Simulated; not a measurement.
Fe, configuration [Ar] 3d5 4s2 5s1 (not the ground configuration). All-electron calculation, non-relativistic Kohn-Sham, AM05, spin-polarised, spherical densities, point nucleus; open shells are filled with parallel spins first. Program: a radial shooting solver on a logarithmic mesh with Libxc functionals.

Local quantities along the radius. ELF = 1/(1 + alpha^2) is the electron localisation function; alpha = (tau - tau_W)/tau_unif compares the Pauli kinetic energy density with that of the uniform gas (summed over spins); 4 pi r^2 rho is in e/bohr; s = |grad rho|/(2 (3 pi^2)^(1/3) rho^(4/3)) is the reduced gradient; r v_xc is r times the local exchange-correlation potential of spin up (hartree bohr).

| r (bohr) | ELF | alpha | 4 pi r^2 rho | s | r v_xc |
|---|---|---|---|---|---|
| 0.004738 | 1.000 | 0.01758 | 2.619 | 0.3994 | -0.1012 |
| 0.006421 | 1.000 | 0.01978 | 4.409 | 0.4109 | -0.1328 |
| 0.008633 | 0.999 | 0.02311 | 7.105 | 0.4264 | -0.1714 |
| 0.0117 | 0.999 | 0.02871 | 11.13 | 0.4487 | -0.2202 |
| 0.01573 | 0.999 | 0.03820 | 16.34 | 0.4793 | -0.2762 |
| 0.02115 | 0.997 | 0.05612 | 22.36 | 0.5224 | -0.3387 |
| 0.02866 | 0.991 | 0.09537 | 28.02 | 0.5849 | -0.4047 |
| 0.03853 | 0.966 | 0.1881 | 30.99 | 0.6670 | -0.4618 |
| 0.05222 | 0.833 | 0.4471 | 29.90 | 0.7578 | -0.5014 |
| 0.07021 | 0.470 | 1.062 | 26.11 | 0.7615 | -0.5170 |
| 0.09516 | 0.277 | 1.614 | 24.40 | 0.5213 | -0.5537 |
| 0.1279 | 0.469 | 1.064 | 28.58 | 0.3019 | -0.6668 |
| 0.172 | 0.761 | 0.5611 | 34.29 | 0.3531 | -0.7910 |
| 0.2331 | 0.818 | 0.4718 | 31.70 | 0.5572 | -0.8672 |
| 0.3134 | 0.517 | 0.9672 | 20.44 | 0.7945 | -0.8303 |
| 0.4248 | 0.178 | 2.152 | 13.05 | 0.5120 | -0.8219 |
| 0.5711 | 0.553 | 0.8982 | 15.17 | 0.2217 | -0.9923 |
| 0.774 | 0.799 | 0.5015 | 15.87 | 0.4343 | -1.129 |
| 1.041 | 0.706 | 0.6448 | 10.11 | 0.7424 | -1.099 |
| 1.399 | 0.350 | 1.364 | 4.331 | 1.059 | -0.9293 |
| 1.896 | 0.208 | 1.953 | 1.900 | 0.9988 | -0.7818 |
| 2.549 | 0.539 | 0.9244 | 1.096 | 1.081 | -0.7173 |
| 3.455 | 0.362 | 1.326 | 0.4663 | 1.791 | -0.5696 |
| 4.645 | 0.035 | 5.262 | 0.1769 | 1.471 | -0.3357 |
| 6.295 | 0.883 | 0.3647 | 0.1816 | 0.5158 | -0.6490 |
| 8.464 | 1.000 | 0.01756 | 0.1467 | 1.525 | -0.6956 |
| 11.38 | 1.000 | 0.001365 | 0.04321 | 3.751 | -0.4626 |
| 15.42 | 1.000 | 0.00009664 | 0.004127 | 10.96 | -0.2802 |
| 20.73 | 1.000 | 4.603e-06 | 0.0001276 | 43.42 | -0.1602 |

On this mesh the ELF has minima near r = 0.095, 0.42, 1.9, 4.6 bohr, which separate the shells, and maxima near 0.20 (0.82), 0.77 (0.80), 3.0 (0.64).

Cost: the calculation behind this needed 0.21 s (wall time) on one thread (processor not recorded).
